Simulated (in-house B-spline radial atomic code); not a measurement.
Whole-atom quantities along the 81-electron series, configuration [Xe] 4f14 5d10 5f1 6s2. Computed with a radial B-spline atomic code at the basis-set limit: non-relativistic Hartree-Fock, average of the configuration, point nuclei.

For ions that NIST doesn't list, the configuration is carried over from the isoelectronic series.

This level leaves out relativity, spin-orbit splitting included, which matters for heavy ions.

| ion | Z | E/Z² (Eh) | Σ<r²> (bohr²) | n(0)/Z³ (bohr⁻³) | Lamb diamagnetic shielding (ppm) | repulsion over attraction |
| --- | --- | --- | --- | --- | --- | --- |
| No21+ | 102 | -3.1372 | 15.579 | 0.7246 | 13218.7 | 0.1406 |
| Lr22+ | 103 | -3.1472 | 14.978 | 0.72486 | 13376 | 0.13965 |
| Rf23+ | 104 | ? | ? | ? | ? | ? |
| Db24+ | 105 | -3.1667 | 13.884 | 0.72536 | 13690.3 | 0.13776 |
| Sg25+ | 106 | ? | ? | ? | ? | ? |
| Bh26+ | 107 | -3.1857 | 12.916 | 0.72585 | 14004.6 | 0.1359 |
| Hs27+ | 108 | -3.195 | 12.472 | 0.72609 | 14161.6 | 0.13498 |
| Mt28+ | 109 | -3.2042 | 12.053 | 0.72633 | 14318.7 | 0.13407 |
| Ds29+ | 110 | -3.2133 | 11.656 | 0.72656 | 14475.7 | 0.13316 |
| Rg30+ | 111 | -3.2222 | 11.28 | 0.72679 | 14632.7 | 0.13227 |
| Cn31+ | 112 | -3.231 | 10.923 | 0.72702 | 14789.7 | 0.13138 |
| Fl33+ | 114 | -3.2482 | 10.261 | 0.72746 | 15103.6 | 0.12963 |
| Mc34+ | 115 | -3.2566 | 9.9539 | 0.72768 | 15260.5 | 0.12877 |
| Lv35+ | 116 | ? | ? | ? | ? | ? |
| Ts36+ | 117 | -3.2731 | 9.3815 | 0.7281 | 15574.3 | 0.12707 |
| Og37+ | 118 | -3.2812 | 9.1147 | 0.72831 | 15731.1 | 0.12624 |

Problem. Fill in the row of Rf23+.

Solution. E/Z² (Eh): -3.157; Σ<r²> (bohr²): 14.414; n(0)/Z³ (bohr⁻³): 0.72511; Lamb diamagnetic shielding (ppm): 13533.2; repulsion over attraction: 0.1387.

Problem. Fill in the row of Sg25+.

Solution. E/Z² (Eh): -3.1763; Σ<r²> (bohr²): 13.386; n(0)/Z³ (bohr⁻³): 0.72561; Lamb diamagnetic shielding (ppm): 13847.5; repulsion over attraction: 0.13682.

Problem. Fill in the row of Lv35+.

Solution. E/Z² (Eh): -3.2649; Σ<r²> (bohr²): 9.661; n(0)/Z³ (bohr⁻³): 0.72789; Lamb diamagnetic shielding (ppm): 15417.4; repulsion over attraction: 0.12792.

Problem. With what power of Z does the column «Σ<r²> (bohr²)» change over this range?

Solution. A fit of the logarithm of its size against log Z from Z = 102 to 118 has slope -3.67. Unscreened non-relativistic hydrogenic orbitals would give -2.

Timing: 16 timed runs behind this needed 0.08 to 0.14 s of wall time each (median 0.13 s), on one thread (processor not recorded).
